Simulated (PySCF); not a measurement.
Spectra and structures to be paired. Method used: TDDFT wB97X-D/def2-SVPD, vertical, gas phase, core orbitals frozen in the response (PySCF). Geometries: GFN2-xTB; one conformer of each isolated species. Triplets are in the Tamm–Dancoff approximation. Ions are computed without counter-ions or solvent.

A. `C(/C(=C)C)=C\Cl`
B. `O=CNCC`
C. `ClCC1=CC=C[CH+]C1`
D. `[SiH3][Si@H](OC)N`

Lowest singlet levels (six at most, fewer where fewer were computed) with oscillator strengths:

1. 221 nm (f 0.702); 189 nm (f 0.000); 178 nm (f 0.000); 178 nm (f 0.005); 173 nm (f 0.013); 168 nm (f 0.012); T1 3.23 eV
2. 211 nm (f 0.001); 174 nm (f 0.013); 168 nm (f 0.096); 159 nm (f 0.213); 150 nm (f 0.020); 147 nm (f 0.075); T1 5.42 eV
3. 199 nm (f 0.005); 192 nm (f 0.028); 169 nm (f 0.030); 167 nm (f 0.015); 162 nm (f 0.007); 159 nm (f 0.039); T1 5.90 eV
4. 316 nm (f 0.176); 279 nm (f 0.000); 268 nm (f 0.019); 226 nm (f 0.000); 215 nm (f 0.002); 207 nm (f 0.037); T1 2.42 eV

Problem. Which spectrum belongs to which structure?

Solution. 1 = A, 2 = B, 3 = D, 4 = C.
- A: S1 at 5.61 eV, HOMO→LUMO (98%); Löwdin shares by element: HOMO carbon 58% or more, chlorine 18% (atoms not listed hold the other 24%); LUMO carbon 78% or more (atoms not listed hold the other 22%); HOMO -8.49 and LUMO 0.64 eV; point group Cs, 2 of its 6 listed states under f = 0.0005.
- B: S1 at 5.88 eV, HOMO→LUMO+1 (42%), HOMO-1→LUMO+1 (38%); Löwdin shares by element: HOMO (one of a set within 0.03 eV) oxygen 49%, nitrogen 24%, carbon 16% or more; LUMO carbon 45%, hydrogen 18% or more (atoms not listed hold the other 37%); HOMO -9.45 and LUMO 2.12 eV.
- C: S1 at 3.93 eV, HOMO→LUMO (84%), HOMO-2→LUMO (14%); Löwdin shares by element: HOMO chlorine 40%, carbon 31% or more (atoms not listed hold the other 29%); LUMO carbon 68% or more (atoms not listed hold the other 32%); HOMO -14.38 and LUMO -6.58 eV; point group Cs, 2 of its 6 listed states under f = 0.0005.
- D: S1 at 6.24 eV, HOMO→LUMO (85%); Löwdin shares by element: HOMO nitrogen 44%, silicon 26%, hydrogen 12% or more (atoms not listed hold the other 18%); LUMO silicon 44%, nitrogen 9%, hydrogen 9% or more (atoms not listed hold the other 39%); HOMO -9.17 and LUMO 1.70 eV.

Time and hardware: 4 timed runs behind this (TDDFT wB97X-D/def2-SVPD; inputs of 12 to 16 atoms) needed 8.9 to 37 s of wall time each, on one thread of Arm Neoverse V1 (where recorded). Some hosts were shared with other jobs.
